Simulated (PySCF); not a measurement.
**Two-component Hartree-Fock for Ra⁴³⁺ (radium, charge +43)**

Start: [Kr] 4d9; 4d3/2 filled at m_j = -1/2, +1/2, +3/2; 4d5/2 filled at m_j = -5/2, -3/2, -1/2, +1/2, +3/2, +5/2. Calculated with PySCF 2.14 in an even-tempered Gaussian basis (16 s from 5.5 bohr⁻², ratio 2.8; 14 p from 7.2 bohr⁻², ratio 2.8; 9 d from 7.2 bohr⁻², ratio 2.8; 3 f from 32 bohr⁻², ratio 3): generalised Hartree-Fock with the X2C-1e Hamiltonian and a Gaussian nucleus; one run each with spin-orbit coupling (SO) screened by Boettger's factors, then bare. This is a chosen level, not necessarily the ground level.

```
spinor shell  electrons  ε, screened SO (eV)  ε, bare SO (eV)  weight of nominal j (bare SO)  rms radius, bare SO (bohr)
       1s1/2          2            -106406.6        -106403.4                          1.000                      0.0163
       2s1/2          2             -21290.2         -21289.2                          1.000                      0.0662
       2p1/2          2             -20545.8         -20613.7                          1.000                      0.0554
       2p3/2          4             -17469.4         -17451.3                          1.000                      0.0647
       3s1/2          2              -6778.1          -6777.8                          1.000                       0.167
       3p1/2          2              -6444.7          -6460.2                          1.000                       0.159
       3p3/2          4              -5723.5          -5719.2                          1.000                       0.177
       3d3/2          4              -5197.5          -5209.6                          1.000                       0.153
       3d5/2          6              -5050.0          -5042.6                          1.000                       0.158
       4s1/2          2              -2929.4          -2929.3                          1.000                       0.346
       4p1/2          2              -2773.7          -2778.6                          1.000                       0.345
       4p3/2          4              -2551.7          -2550.3                          1.000                       0.379
       4d3/2          3              -2320.4          -2324.1                          0.999                       0.362
       4d5/2          6              -2275.4          -2273.2                          1.000                       0.371
```

| quantity | screened SO | bare SO |
| --- | --- | --- |
| E (hartree) | -23843.06747 | -23846.43683 |
| M_J | 3/2 | 3/2 |
| ⟨J²⟩ | 3.750 | 3.750 |
| ⟨L²⟩ | 6.187 | 6.199 |
| ⟨S²⟩ | 0.937 | 0.949 |

Each row is a mean over spinors that exchange with the open shell spreads, by up to 15.950 eV (4p1/2).

Breit and QED terms are absent; they matter most for the inner s and p1/2 levels.

Densities and radii are taken from the X2C orbitals without a picture-change correction, which distorts them close to the nucleus.
